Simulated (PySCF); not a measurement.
An unknown shows these calculated signals:

$^{1}$H NMR (500 MHz, computed): δ 8.19 (d, 2H), 7.73 (br, 2H), 7.66 (m, 1H), 7.57 (m, 2H), 7.31 (br, 1H), 3.93 (m, 2H).

$^{13}$C{$^{1}$H} NMR (computed): δ 151.2 (C), 150.1 (CH), 144.8 (CH), 136.4 (CH), 54.5 (CH2).

All values are calculated (PySCF 2.14): CAM-B3LYP/pcSseg-1 with gauge-including orbitals, PBE0-D3(BJ)/def2-SVP structure. Non-relativistic, one conformer, in vacuum, fast rotation and ring inversion assumed for equivalent nuclei.

δ = σ(ref) − σ, references computed at the same level: $^{1}$H and $^{13}$C vs TMS.

Which of these does the molecule contain: an amide, an N-methyl group, a CF3 group, a benzene ring?

## Answers


- An amide: no.
- An N-methyl group: no.
- A CF3 group: no.
- A benzene ring: yes.

The data belong to SMILES BCBc1ccccc1, C₇H₁₀B₂; they needn't prove each group on their own.

Carbon signals by region: 4 in the sp2 and nitrile region (100–160 ppm), 1 at 50–100 ppm.

Hydrogens on boron are broadened and split by $^{11}$B (spin 3/2, 80 %) and 10B (spin 3). A carbon bonded to boron is broadened by the quadrupolar boron nucleus and is often missing from a measured spectrum. Shifts are as computed, not scaled to solution data. Of 1309 compounds with measured shifts, 239 miss one by over three times the rms of a fit or turn the order of signals round; such compounds aren't used in these exercises. No couplings were computed; multiplicities are counted from neighbouring protons, with m where these are inequivalent, close in shift, in a saturated or five-membered ring or joined by F or P, and br s for small geminal =CH2 splittings.

Time and hardware: the CAM-B3LYP/pcSseg-1 NMR shielding run behind this (19 atoms in its input) took 41 s of wall time on one thread of Arm Neoverse V2, with a peak memory of 1.1 GiB. The host was shared, so the time is rough.
